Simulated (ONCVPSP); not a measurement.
## PBE ONCV dataset for Pa, fully relativistic all-electron reference.

Pa (Z = 91), optimised norm-conserving Vanderbilt (ONCV), made with ONCVPSP 4.0.1 (PBE, fully relativistic). Core [Xe] 4f14 5d10, reference 5f2 6s2 6p6 6d1 7s2. Waves: 6s+7s: rc 2.60 bohr, ncon 3, nbas 7, qcut 4.5 1/bohr, 3 projectors, debl 3.8 Ha; 6p: rc 2.80 bohr, ncon 4, nbas 9, qcut 4.2 1/bohr, 2 projectors, debl 3.7 Ha; 6d: rc 3.05 bohr, ncon 4, nbas 7, qcut 3.6 1/bohr, 2 projectors, debl 0.8 Ha; 5f: rc 1.60 bohr, ncon 4, nbas 8, qcut 12 1/bohr, 3 projectors, debl 0.8 Ha. Local part: polynomial inside 1.45 bohr (lpopt 5, dvloc0 4 Ha). Core correction: Teter function fitted to the true core (icmod 2), fcfact 0.25.

Open shells are filled in proportion to 2j + 1.

All-electron outer shells of the reference configuration (PBE, scalar-relativistic, ld1.x):

```csv
shell,level (eV),outermost node (bohr),outermost maximum (bohr)
5d,-93.11,0.43,0.82
6s,-45.67,0.80,1.39
6p,-22.40,0.91,1.65
7s,-4.16,1.79,3.54
6d,-2.37,1.10,2.46
5f,-2.35,0.45,1.11
```

Problem. Does the generator finish with these settings?

Solution. Yes, a potential is produced and its reference levels are reproduced.

Problem. Estimate the cutoffs (Ha) at which the residual kinetic energy of the hardest occupied pseudo-wave falls to 1 and 0.1 mHa per electron.

Solution. 47 Ha and 54 Ha.

Problem. What does a ghost test show?

Solution. No bound ghost flagged; GHOST(+) flagged for s at 103.1 eV, p3/2 at 113.9 eV.

Problem. Which valence shell sets the plane-wave cutoff?

Solution. 5f: 47 Ha for 1 mHa per electron, against 6 Ha for 6s.

Its largest configuration-test error is -3.2 meV (5f2 6s2 6p6 6d1 7s0). 1 of 4 tests not solved or not reliable.

Timing: the ONCVPSP run behind this took 10 s of wall time on one thread (processor not recorded).
